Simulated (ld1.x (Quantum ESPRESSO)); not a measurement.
Plane-wave convergence, ultrasoft potential for fermium (Fm)

fermium, ultrasoft, made with ld1.x (Quantum ESPRESSO) 7.5 (PBE, fully relativistic). Core [Rn], reference 5f12 6d0 7s0 7p0 (charge +2). Waves: 7s (bound, empty): rcut 2.60, rcutus 3.30 bohr; 7s channel at 0.05 Ry: rcut 2.60, rcutus 3.30 bohr; 7p (bound, empty): rcut 3.50, rcutus 4.10 bohr; 7p channel at 3.4 Ry: rcut 3.50, rcutus 4.10 bohr; 6d (bound, empty): rcut 1.90, rcutus 2.15 bohr; 6d channel at 3.25 Ry: rcut 1.90, rcutus 2.15 bohr; 5f (bound): rcut 0.80, rcutus 1.00 bohr; 5f channel at 0.75 Ry: rcut 0.80, rcutus 1.00 bohr. Local part: all-electron potential smoothed inside 2.45 bohr (lloc = -1). Core correction: Bessel-smoothed model core inside 0.80 bohr. Augmentation charge: PSQ, inside the norm-conserving radii.

Open shells are filled in proportion to 2j + 1 (rel_dist='average').

The pseudo-atom Hamiltonian at the reference potential is diagonalised in spherical Bessel functions j_l(qr) that vanish at 20 bohr, with q² up to the cutoff. All-electron valence levels (Ry): 7s -1.1591, 7p1/2 -0.8376, 7p3/2 -0.7091, 6d3/2 -0.9937, 6d5/2 -0.9356, 5f5/2 -1.5123, 5f7/2 -1.3677.

Task: How do the lowest levels (Ry) of each channel move with the cutoff, and are there ghosts?

Result:

| cutoff (Ry) | s #1 | s #2 | s #3 | p1/2 #1 | p3/2 #1 | p3/2 #2 | p3/2 #3 | d3/2 #1 | d3/2 #2 | d5/2 #1 | f5/2 #1 | f5/2 #2 | f7/2 #1 | Σ f·Δε (mRy) |
| --- | --- | --- | --- | --- | --- | --- | --- | --- | --- | --- | --- | --- | --- | --- |
| 8 | -1.3397 | -1.1591 | -0.4561 | -0.8376 | -0.7091 | -0.3253 | -0.1700 | -0.9396 | -0.3631 | -0.8960 | -0.3016 | -0.1742 | -0.3016 | 13537.5 |
| 15 | -2.0735 | -1.1591 | -0.4562 | -0.8377 | -5.4592 | -0.7091 | -0.3253 | -0.9875 | -0.3746 | -0.9315 | -0.3085 | -0.1798 | -0.3085 | 13455.2 |
| 25 | -2.1253 | -1.1591 | -0.4562 | -0.8377 | -6.0557 | -0.7091 | -0.3253 | -0.9936 | -0.3764 | -0.9356 | -0.3169 | -0.1865 | -0.3167 | 13355.1 |
| 35 | -2.1268 | -1.1591 | -0.4562 | -0.8377 | -6.0663 | -0.7091 | -0.3253 | -0.9937 | -0.3764 | -0.9356 | -0.3310 | -0.1972 | -0.3299 | 13192.4 |
| 50 | -2.1269 | -1.1591 | -0.4562 | -0.8377 | -6.0665 | -0.7091 | -0.3253 | -0.9937 | -0.3764 | -0.9356 | -0.4128 | -0.2368 | -0.3994 | 12295.1 |
| 70 | -2.1269 | -1.1591 | -0.4562 | -0.8377 | -6.0666 | -0.7091 | -0.3253 | -0.9938 | -0.3764 | -0.9356 | -0.8976 | -0.2787 | -0.8183 | 6929.7 |
| 100 | -2.1269 | -1.1591 | -0.4562 | -0.8377 | -6.0667 | -0.7091 | -0.3253 | -0.9938 | -0.3764 | -0.9357 | -1.4356 | -0.2876 | -1.2987 | 868.6 |
| 140 | -2.1269 | -1.1591 | -0.4562 | -0.8377 | -6.0667 | -0.7091 | -0.3253 | -0.9938 | -0.3764 | -0.9357 | -1.5097 | -0.2883 | -1.3653 | 30.9 |
| 180 | -2.1269 | -1.1591 | -0.4562 | -0.8377 | -6.0667 | -0.7091 | -0.3253 | -0.9938 | -0.3764 | -0.9357 | -1.5107 | -0.2883 | -1.3662 | 19.6 |
| 260 | -2.1269 | -1.1591 | -0.4562 | -0.8377 | -6.0667 | -0.7091 | -0.3253 | -0.9938 | -0.3764 | -0.9357 | -1.5122 | -0.2883 | -1.3676 | 2.4 |
| 400 | -2.1269 | -1.1591 | -0.4562 | -0.8377 | -6.0667 | -0.7091 | -0.3253 | -0.9938 | -0.3764 | -0.9357 | -1.5124 | -0.2883 | -1.3678 | 0.0 |

Result: ghost states, extra bound levels that the all-electron valence spectrum of the same l lacks: p3/2 at -82.5 eV, s at -28.9 eV (a true bound ghost makes a file unfit for plane-wave use); 10 mRy is reached at 200 Ry and 1 mRy at over 300 Ry.

Test run stopped at test 1 of 7 (negative rho).

Time and hardware: the run behind this needed 2.8 s on one thread (processor not recorded).
